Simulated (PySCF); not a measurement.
An unknown shows these calculated signals:

¹H NMR (500 MHz, computed): δ 7.48 (d, J = 2.3 Hz, 1H), 6.50 (dd, J = 3.6, 2.3 Hz, 1H), 6.35 (d, J = 3.6 Hz, 1H), 4.49 (s, 2H), 0.83 (br s, 1H).

¹³C{¹H} NMR (computed): δ 162.5 (C), 147.1 (CH), 116.9 (CH), 112.9 (CH), 61.6 (CH2).

- J: B3LYP/pcJ-1 (without the spin–dipole term)
- geometry from PBE0-D3(BJ)/def2-SVP
- shieldings: GIAO B97-2/pcSseg-2
- code: PySCF 2.14
- in vacuum, a single conformation, rapidly exchanging positions averaged, relativity neglected

Shifts are taken against calculated references (same method and geometry level): ¹H (σ = 31.36 ppm) and ¹³C (σ = 183.46 ppm) against TMS.

**Question.** Which of these does the molecule contain: a three-membered ring, a heteroaromatic ring, a tert-butyl group, an ester, an OH group?

**Answer.** 
- A three-membered ring: no.
- A heteroaromatic ring: yes.
- A tert-butyl group: no.
- An ester: no.
- An OH group: yes (δH 0.83 (br s)).

The data belong to `InChI=1S/C5H6O2/c6-4-5-2-1-3-7-5/h1-3,6H,4H2`; they needn't prove each group on their own.

Carbon signals by region: 1 in the far downfield region (above 160 ppm), 3 in the sp2 and nitrile region (100–160 ppm), 1 at 50–100 ppm. Above 160 ppm: 162.5, substituted aromatic carbon next to the ring oxygen.

The OH or NH signal is concentration- and solvent-dependent in practice; the value given is the gas-phase one. Splittings below 1 Hz are ignored in the labels, and close J values are merged. Unscaled 3J(H,H) at this level run about 10 % above measured values. Shifts are as computed. Against solution values, carbons near 30 ppm lie about +4 ppm off and those near 130 ppm about +7 ppm. Of 1211 compounds with measured shifts, 218 miss one by over three times the rms of a fit or turn the order of signals round; such compounds aren't used in these exercises. Couplings to exchangeable protons are dropped.

Wall-clock times with 13 atoms in the input: B3LYP/pcJ-1 indirect spin-spin coupling, 27 s; B97-2/pcSseg-2 NMR shielding, 40 s. They ran on one thread (processor not recorded). This isn't a like-for-like benchmark.
